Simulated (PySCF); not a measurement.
PySCF input (TPSSh/def2-TZVPD):

```python
from pyscf import gto, scf, dft

mol = gto.M(
    atom='''
    C    -1.97147361    0.00614513   -0.66257266
    C    -0.75363017   -0.06505624   -1.11008578
    C     0.64181413   -0.07852444   -0.75701341
    Cl    0.89330899    0.05834195    1.07721629
    H    -2.83343467   -0.02014323   -1.32057027
    H    -2.16926953    0.09606979    0.40616999
    H     1.18428197    0.76444278   -1.17982533
    H     1.13190735   -1.00756920   -1.04042031
    ''',
    basis='def2-tzvpd',
    charge=0,
    spin=1,
    verbose=4,
)

mf = dft.UKS(mol, xc='tpssh').density_fit(auxbasis='def2-universal-jkfit')
mf.grids.level = 3
mf.conv_tol = 1e-9
mf.max_cycle = 100
mf.max_memory = 1500
mf.kernel()
if not mf.converged:
    mf = mf.newton()
    mf.kernel(mf.make_rdm1())
for _ in range(2):
    mo, _, stable, _ = mf.stability(return_status=True)
    if stable:
        break
    mf.kernel(mf.make_rdm1(mo, mf.mo_occ))
mf.analyze()
```

Output:

```
PySCF version 2.14.0

[INPUT] verbose = 4
[INPUT] num. atoms = 8
[INPUT] num. electrons = 39
[INPUT] charge = 0
[INPUT] spin (= nelec alpha-beta = 2S) = 1
[INPUT] symmetry False subgroup None
[INPUT] Mole.unit = angstrom
[INPUT] Symbol           X                Y                Z      unit          X                Y                Z       unit  Magmom
[INPUT]  1 C     -1.971473610000   0.006145130000  -0.662572660000 AA   -3.725545184708   0.011612612700  -1.252080865025 Bohr   0.0
[INPUT]  2 C     -0.753630170000  -0.065056240000  -1.110085780000 AA   -1.424154620509  -0.122938476294  -2.097758098974 Bohr   0.0
[INPUT]  3 C      0.641814130000  -0.078524440000  -0.757013410000 AA    1.212852928576  -0.148389685685  -1.430548017523 Bohr   0.0
[INPUT]  4 Cl     0.893308990000   0.058341950000   1.077216290000 AA    1.688109335712   0.110250307073   2.035643765020 Bohr   0.0
[INPUT]  5 H     -2.833434670000  -0.020143230000  -1.320570270000 AA   -5.354415518147  -0.038065187964  -2.495516138543 Bohr   0.0
[INPUT]  6 H     -2.169269530000   0.096069790000   0.406169990000 AA   -4.099325302064   0.181545591944   0.767550041117 Bohr   0.0
[INPUT]  7 H      1.184281970000   0.764442780000  -1.179825330000 AA    2.237968577560   1.444587492101  -2.229546748525 Bohr   0.0
[INPUT]  8 H      1.131907350000  -1.007569200000  -1.040420310000 AA    2.138994889882  -1.904029839547  -1.966109440335 Bohr   0.0

nuclear repulsion = 135.225215636122
number of shells = 75
number of NR pGTOs = 272
number of NR cGTOs = 193
basis = def2-tzvpd
ecp = {}

******** <class 'pyscf.df.df_jk.DFUKS'> ********
method = DFUKS
initial guess = minao
damping factor = 0
level_shift factor = 0
DIIS = <class 'pyscf.scf.diis.CDIIS'>
diis_start_cycle = 1
diis_space = 8
diis_damp = 0
SCF conv_tol = 1e-09
SCF conv_tol_grad = None
SCF max_cycles = 100
direct_scf = False
number electrons alpha = 20  beta = 19
XC library pyscf.dft.libxc version 7.1.2
    S. Lehtola, C. Steigemann, M. J. T. Oliveira, and M. A. L. Marques,  SoftwareX 7, 1–5 (2018)
XC functionals = tpssh
    V. N. Staroverov, G. E. Scuseria, J. Tao, and J. P. Perdew,  J. Chem. Phys. 119, 12129 (2003)
radial grids:
    Treutler-Ahlrichs [JCP 102, 346 (1995); DOI:10.1063/1.469408] (M4) radial grids

becke partition: Becke, JCP 88, 2547 (1988); DOI:10.1063/1.454033
pruning grids: <function nwchem_prune>
grids dens level: 3
symmetrized grids: False
atomic radii adjust function: <function treutler_atomic_radii_adjust>
small_rho_cutoff = 0
Set gradient conv threshold to 3.16228e-05
tot grids = 100472
******** <class 'pyscf.df.df.DF'> ********
auxbasis = def2-universal-jkfit
init E= -577.144607923014
  alpha nocc = 20  HOMO = -0.212867596432858  LUMO = -0.0659713713495783
  beta  nocc = 19  HOMO = -0.312152787534881  LUMO = -0.212867596432854
[...]
  beta  nocc = 19  HOMO = -0.268850099836004  LUMO = -0.113643706921447
  HOMO = -0.229743479284  LUMO = -0.113643706921  gap/eV = 3.15924
Extra cycle  E= -576.910214463544  delta_E= 1.63e-09  |g|= 6.23e-05  |ddm|= 7.53e-05
converged SCF energy = -576.910214463544  <S^2> = 0.76303418  2S+1 = 2.012992
uhf_internal: lowest eigs of H = [0.20375062 0.22149946 0.28650405]
<class 'pyscf.df.df_jk.DFUKS'> wavefunction is stable in the internal stability analysis
**** SCF Summaries ****
Total Energy =                        -576.910214463543866
Nuclear Repulsion Energy =             135.225215636121931
One-electron Energy =                -1059.765417356630678
Two-electron Energy =                  347.629987256964910
Two-electron Coulomb Energy =          393.636758264875937
DFT Exchange-Correlation Energy =      -46.006771007911027
HOMO-LUMO gap [eV] =                     3.159235722589424
**** MO energy ****
                             alpha | beta                alpha | beta
MO #1   energy= -101.368421630917  | -101.367211367561  occ= 1 | 1
MO #2   energy= -10.1951778739794  | -10.1952860046614  occ= 1 | 1
MO #3   energy= -10.1559617657192  | -10.140731627522   occ= 1 | 1
MO #4   energy= -10.1247157012451  | -10.1266244433291  occ= 1 | 1
MO #5   energy= -9.36935852399255  | -9.36833228232017  occ= 1 | 1
MO #6   energy= -7.11882943413488  | -7.11559076194273  occ= 1 | 1
MO #7   energy= -7.10792026863249  | -7.10711732817772  occ= 1 | 1
MO #8   energy= -7.10760661551582  | -7.10695786824514  occ= 1 | 1
MO #9   energy= -0.842748571510995 | -0.833499024676218 occ= 1 | 1
MO #10  energy= -0.766041752655134 | -0.750925951938697 occ= 1 | 1
MO #11  energy= -0.688487029013135 | -0.685839823381805 occ= 1 | 1
MO #12  energy= -0.536493452944061 | -0.522483726587105 occ= 1 | 1
MO #13  energy= -0.462895328547813 | -0.459360396108248 occ= 1 | 1
MO #14  energy= -0.460026129769456 | -0.444467106666081 occ= 1 | 1
MO #15  energy= -0.435824429253772 | -0.422214984954493 occ= 1 | 1
MO #16  energy= -0.402756208560902 | -0.395088636178322 occ= 1 | 1
MO #17  energy= -0.297331160022586 | -0.293171925381593 occ= 1 | 1
MO #18  energy= -0.29471931132553  | -0.29104984201164  occ= 1 | 1
MO #19  energy= -0.273657094241712 | -0.268850099836004 occ= 1 | 1
MO #20  energy= -0.229743479283922 | -0.113643706921447 occ= 1 | 0
MO #21  energy= -0.0187612134514411 | -0.00752394674569473 occ= 0 | 0
MO #22  energy= -0.00804931790774072 | 0.00415939260934741 occ= 0 | 0
MO #23  energy= 0.00309246023395327 | 0.00607425177826494 occ= 0 | 0
MO #24  energy= 0.0329618427576805 | 0.0359576191002713 occ= 0 | 0
MO #25  energy= 0.0448277809252114 | 0.0467070105147376 occ= 0 | 0
MO #26  energy= 0.0455495043234028 | 0.0511440275840967 occ= 0 | 0
MO #27  energy= 0.0629626053955623 | 0.0654171063308533 occ= 0 | 0
MO #28  energy= 0.0663194420099386 | 0.0735870082478263 occ= 0 | 0
MO #29  energy= 0.0915380590157326 | 0.0937544357616679 occ= 0 | 0
MO #30  energy= 0.0915486512607036 | 0.093837389953931  occ= 0 | 0
MO #31  energy= 0.111198264460042  | 0.113766266234242  occ= 0 | 0
MO #32  energy= 0.118613475216181  | 0.127126889767691  occ= 0 | 0
MO #33  energy= 0.140293558813312  | 0.142227237070176  occ= 0 | 0
MO #34  energy= 0.144477768437992  | 0.147073887250355  occ= 0 | 0
MO #35  energy= 0.160461247755073  | 0.162719791486624  occ= 0 | 0
MO #36  energy= 0.179875136600169  | 0.181342209573666  occ= 0 | 0
MO #37  energy= 0.180326614071005  | 0.185060548625131  occ= 0 | 0
MO #38  energy= 0.187751681686938  | 0.19494537251232   occ= 0 | 0
MO #39  energy= 0.191938269832871  | 0.196959924784241  occ= 0 | 0
MO #40  energy= 0.206811014421199  | 0.211064631199983  occ= 0 | 0
MO #41  energy= 0.216816891200659  | 0.221316073221088  occ= 0 | 0
MO #42  energy= 0.237159988221004  | 0.239102666170909  occ= 0 | 0
MO #43  energy= 0.244544412142495  | 0.246305202191133  occ= 0 | 0
MO #44  energy= 0.250800478639801  | 0.256474118972494  occ= 0 | 0
MO #45  energy= 0.262978314338485  | 0.268445581800446  occ= 0 | 0
MO #46  energy= 0.265999870643865  | 0.269839846332996  occ= 0 | 0
MO #47  energy= 0.267670909469804  | 0.272299065508649  occ= 0 | 0
MO #48  energy= 0.273971867603992  | 0.279131658331501  occ= 0 | 0
MO #49  energy= 0.27794284102374   | 0.281220286020313  occ= 0 | 0
MO #50  energy= 0.282359202287664  | 0.295722233193873  occ= 0 | 0
MO #51  energy= 0.301884222641748  | 0.304808402481173  occ= 0 | 0
MO #52  energy= 0.307780925709454  | 0.310312326912754  occ= 0 | 0
MO #53  energy= 0.32373041332963   | 0.327579945563709  occ= 0 | 0
MO #54  energy= 0.334813665167013  | 0.338315393587605  occ= 0 | 0
MO #55  energy= 0.335389822781289  | 0.338628738564392  occ= 0 | 0
MO #56  energy= 0.344765071580192  | 0.350138150328993  occ= 0 | 0
MO #57  energy= 0.34801802291111   | 0.350192054824947  occ= 0 | 0
MO #58  energy= 0.348859340136752  | 0.355643270163015  occ= 0 | 0
MO #59  energy= 0.377489845416295  | 0.380074954047826  occ= 0 | 0
MO #60  energy= 0.391912841163451  | 0.395625739488824  occ= 0 | 0
MO #61  energy= 0.395435444224027  | 0.398393415185383  occ= 0 | 0
MO #62  energy= 0.405834695845996  | 0.408464746338606  occ= 0 | 0
MO #63  energy= 0.419190216381944  | 0.42358160499241   occ= 0 | 0
MO #64  energy= 0.431182138393847  | 0.440440332292247  occ= 0 | 0
MO #65  energy= 0.45033388416498   | 0.457826821707456  occ= 0 | 0
MO #66  energy= 0.462857290583603  | 0.466652971361954  occ= 0 | 0
MO #67  energy= 0.467461314815535  | 0.472956719994095  occ= 0 | 0
MO #68  energy= 0.494684422338426  | 0.504017311452968  occ= 0 | 0
MO #69  energy= 0.508529319853798  | 0.508725361144375  occ= 0 | 0
MO #70  energy= 0.521753477414578  | 0.52703994758377   occ= 0 | 0
MO #71  energy= 0.542063966236734  | 0.545012323644946  occ= 0 | 0
MO #72  energy= 0.545045070404828  | 0.55088453879201   occ= 0 | 0
MO #73  energy= 0.586669919699781  | 0.593030019643313  occ= 0 | 0
MO #74  energy= 0.590202119239116  | 0.596748763149828  occ= 0 | 0
MO #75  energy= 0.600186369575617  | 0.61156798528527   occ= 0 | 0
MO #76  energy= 0.611724906463069  | 0.613411471999946  occ= 0 | 0
MO #77  energy= 0.616581127176719  | 0.621627874266812  occ= 0 | 0
MO #78  energy= 0.632463911507417  | 0.638214044910593  occ= 0 | 0
MO #79  energy= 0.644537607790891  | 0.656311663165862  occ= 0 | 0
MO #80  energy= 0.660350871361332  | 0.665878464330587  occ= 0 | 0
MO #81  energy= 0.681610513716679  | 0.683024788566202  occ= 0 | 0
MO #82  energy= 0.691073646093956  | 0.695403817662711  occ= 0 | 0
MO #83  energy= 0.70289569719786   | 0.70678667668338   occ= 0 | 0
MO #84  energy= 0.704491774647643  | 0.714278911988981  occ= 0 | 0
MO #85  energy= 0.707874061931718  | 0.716077085256255  occ= 0 | 0
MO #86  energy= 0.7266187678426    | 0.737605297111413  occ= 0 | 0
MO #87  energy= 0.756286374107065  | 0.762479160056199  occ= 0 | 0
MO #88  energy= 0.778347108685823  | 0.789086014288551  occ= 0 | 0
MO #89  energy= 0.791310704237501  | 0.798502718658979  occ= 0 | 0
MO #90  energy= 0.803500736921035  | 0.808111706308696  occ= 0 | 0
MO #91  energy= 0.808308472392604  | 0.817605872616462  occ= 0 | 0
MO #92  energy= 0.873315576569363  | 0.878556857851898  occ= 0 | 0
MO #93  energy= 0.87803351060368   | 0.883664300790168  occ= 0 | 0
MO #94  energy= 0.909684222692174  | 0.923787306230984  occ= 0 | 0
MO #95  energy= 0.975500700528304  | 0.991426524118152  occ= 0 | 0
MO #96  energy= 1.00881977219682   | 1.01059160866041   occ= 0 | 0
MO #97  energy= 1.03952531534182   | 1.04578056496128   occ= 0 | 0
MO #98  energy= 1.05975076581021   | 1.07013659590347   occ= 0 | 0
MO #99  energy= 1.13370268830754   | 1.14565515672649   occ= 0 | 0
MO #100 energy= 1.16407707238728   | 1.17545291984856   occ= 0 | 0
MO #101 energy= 1.2162338364123    | 1.2250192791975    occ= 0 | 0
MO #102 energy= 1.25529906224317   | 1.26526009942142   occ= 0 | 0
MO #103 energy= 1.30662619474847   | 1.31684767717832   occ= 0 | 0
MO #104 energy= 1.35394972888196   | 1.36426220744395   occ= 0 | 0
[...]
```

It need not be the lowest isomer of its formula.
